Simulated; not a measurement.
Species: Sg. Configuration: [Rn] 5f14 6d4 7s2. Calculated with a radial shooting solver on a logarithmic mesh with Libxc functionals: scalar-relativistic Kohn-Sham, r2SCAN, spin-polarised, spherical densities, finite nucleus; open shells are filled with parallel spins first (spin-orbit coupling, left out, can overturn this in heavy ions); meta-GGA in the generalised Kohn-Sham scheme; Fermi nuclear charge, rms radius 5.97 fm (estimated from 0.836 A^(1/3) + 0.57 fm); hard spherical wall at 15 bohr.

Unscreened Slater integrals over Kohn-Sham orbitals (hartree). They are taken over the spin-up orbitals. Empty in this configuration: 7p.

integral       value
F0(6d,6d)    0.39808
F2(6d,6d)    0.20430
F4(6d,6d)    0.13367
F0(6d,7s)    0.34112
G2(6d,7s)    0.13321
F0(6d,5f)    0.51205
F2(6d,5f)    0.13956
F4(6d,5f)   0.067912
G1(6d,5f)   0.056328
G3(6d,5f)   0.046123
G5(6d,5f)   0.035881
F0(6d,6p)    0.47859
F2(6d,6p)    0.21754
G1(6d,6p)    0.23455
G3(6d,6p)    0.14583
F0(6d,7p)    0.23778
F2(6d,7p)   0.082293
G1(6d,7p)   0.053960
G3(6d,7p)   0.038229
F0(7s,7s)    0.31006
F0(7s,5f)    0.39797
G3(7s,5f)   0.017718
F0(7s,6p)    0.38046
G1(7s,6p)   0.042207
F0(7s,7p)    0.22866
G1(7s,7p)    0.10707
F0(5f,5f)     1.0482
F2(5f,5f)    0.52647
F4(5f,5f)    0.34732
F6(5f,5f)    0.25657
F0(5f,6p)    0.75982
F2(5f,6p)    0.31158
G2(5f,6p)    0.17132
G4(5f,6p)    0.13119
F0(5f,7p)    0.25603
F2(5f,7p)   0.029058
G2(5f,7p)  0.0068777
G4(5f,7p)  0.0060953
F0(6p,6p)    0.65069
F2(6p,6p)    0.35509
F0(6p,7p)    0.24990
F2(6p,7p)   0.048757
G0(6p,7p)  0.0078704
G2(6p,7p)   0.010727
F0(7p,7p)    0.19180
F2(7p,7p)    0.10001

Derived for the open shells (J is the average intra-shell exchange parameter used in DFT+U). 6d: Racah B = F2/49 - 5 F4/441 = 0.002654 hartree, C = 35 F4/441 = 0.01061 hartree, C/B = 4.00, F4/F2 = 0.654, J = (F2 + F4)/14 = 0.02414 hartree.

Run time: the calculation behind this took 0.27 s on one thread (processor not recorded).
